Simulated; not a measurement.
Results at the PBE0-D4/def2-TZVP geometry: ideal-gas entropy at 298 K and 1 bar (rigid rotor, harmonic PBE0-D4/def2-TZVP) 374 J/(mol·K); LUMO energy (B3LYP/def2-TZVPP) -0.89 eV; HOMO–LUMO gap (B3LYP/def2-TZVPP) 7.20 eV.

Each molecule was computed in one conformer, which needn't be the lowest.

**Question.** Which molecule gave them?
A. `C=C(F)[SiH3]`
B. `C[SiH2][SiH](F)F`
C. `C[SiH](F)[SiH2]F`
D. `FC[SiH2][SiH2]F`

**Answer.** D. The others give `C[SiH](F)[SiH2]F`: 373, -1.16, 6.77; `C[SiH2][SiH](F)F`: 372, -0.59, 7.46; `C=C(F)[SiH3]`: 307, -0.64, 6.95.

B3LYP here is the variant with VWN-RPA as its local correlation; programs differ in this.

Wall-clock times of runs on species here: PBE0-D4/def2-TZVP vibrational analysis (4 runs), 64 s to 3.8 min each. They ran on 2 to 4 threads of various AMD EPYC and Arm Neoverse processors. Shared hosts; development build.
